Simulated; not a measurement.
Consider the substitution at a C–Si bond: `C[SiH2][Ga]([F])[Cl]` + `N[Si](N)(F)F` → `CN[Si](N)(F)F` + `[F][Ga]([SiH3])[Cl]`.

Calculated with an electronic-structure code (gas phase, PBE0-D4/def2-TZVP geometries, no zero-point term in ΔE). CCSD(T)/CBS is the MP2 limit (def2-TZVPP, def2-QZVPP) plus CCSD(T) − MP2 in def2-TZVPP, frozen cores. For Ga outer-core shells are correlated without core-valence functions, which leaves a few kJ/mol of doubt a bond. Scalar relativity is left out up to krypton. One conformer a species, not always the lowest.

`C[SiH2][Ga]([F])[Cl]`:

```xyz
10

C    -1.488    0.126   -0.703
Si   -0.148   -0.786    0.229
Ga    1.780    0.600    0.560
F     1.841    2.249   -0.044
Cl    3.596    0.081    1.570
H    -1.133    0.442   -1.685
H    -2.357   -0.522   -0.843
H    -1.806    1.015   -0.156
H    -0.602   -1.213    1.579
H     0.317   -1.992   -0.507
```

`N[Si](N)(F)F`:

Z-matrix (Å, degrees):
```
Si
N 1 1.684
F 1 1.591 2 116.6
N 1 1.684 2 110.3 3 119.5
F 1 1.591 2 104.9 3 -114.2
H 2 1.005 1 121.6 3 -69.2
H 2 1.006 1 121.5 3 85.8
H 4 1.005 1 121.6 2 50.3
H 4 1.006 1 121.5 2 -154.7
```

`CN[Si](N)(F)F`:

Cartesian coordinates in Å:
```
C 0.452 1.881 -0.138
N 0.329 0.548 0.419
Si -0.583 -0.722 -0.201
N 0.023 -2.193 0.352
F -0.603 -0.508 -1.780
F -2.128 -0.745 0.186
H 1.486 2.234 -0.086
H -0.186 2.611 0.371
H 0.165 1.863 -1.190
H 0.632 0.471 1.376
H -0.575 -2.994 0.461
H 0.988 -2.447 0.231
```

`[F][Ga]([SiH3])[Cl]`:

Cartesian coordinates in Å:
```
F -1.693 1.897 -0.747
Ga -0.211 0.962 -0.784
Si 0.145 -0.859 0.726
Cl 1.131 1.664 -2.291
H 1.469 -1.471 0.457
H 0.093 -0.336 2.115
H -0.934 -1.858 0.524
```

```json
{"species": "`C[SiH2][Ga]([F])[Cl]`", "MP2/CBS(def2) energy (Eh)": "-2813.68986"}
{"species": "`N[Si](N)(F)F`", "MP2/CBS(def2) energy (Eh)": "-600.65269"}
{"species": "`CN[Si](N)(F)F`", "MP2/CBS(def2) energy (Eh)": "-639.87893"}
{"species": "`[F][Ga]([SiH3])[Cl]`", "MP2/CBS(def2) energy (Eh)": "-2774.42932"}
```

**Question.** Work out ΔE.

**Answer.** ΔE = (-639.87893) + (-2774.42932) − (-2813.68986) − (-600.65269) = 0.03430 Eh = +90.1 kJ/mol. CCSD(T)/CBS gives +84.2 kJ/mol.

Largest T1 diagnostic among the species: 0.013.

In def2-TZVPP, CCSD(T) changes the Hartree–Fock value by +6.5 kJ/mol (the triples alone add +0.7 kJ/mol) and MP2 changes it by +12.3 kJ/mol.

Wall times of runs on species here (7 to 12 atoms): PBE0-D4/def2-TZVPP single point (4 runs), 1.8 to 12 s each on 2 to 4 threads; MP2/def2-QZVPP single point (4 runs), 7.5 to 60 s each on 2 to 4 threads, plus one NVIDIA H100 GPU for one of the runs; PBE0-D4/def2-TZVP vibrational analysis (3 runs), 58 s to 6.4 min each on 2 to 4 threads, plus one NVIDIA H100 GPU for one of the runs; CCSD(T)/def2-TZVPP single point (4 runs), 6 s to 7.1 min each on 2 to 4 threads, plus one NVIDIA H100 GPU for one of the runs. They ran on various AMD EPYC and Arm Neoverse processors (where recorded). Some hosts and some GPUs were shared, so the times are rough. The program was a development build.
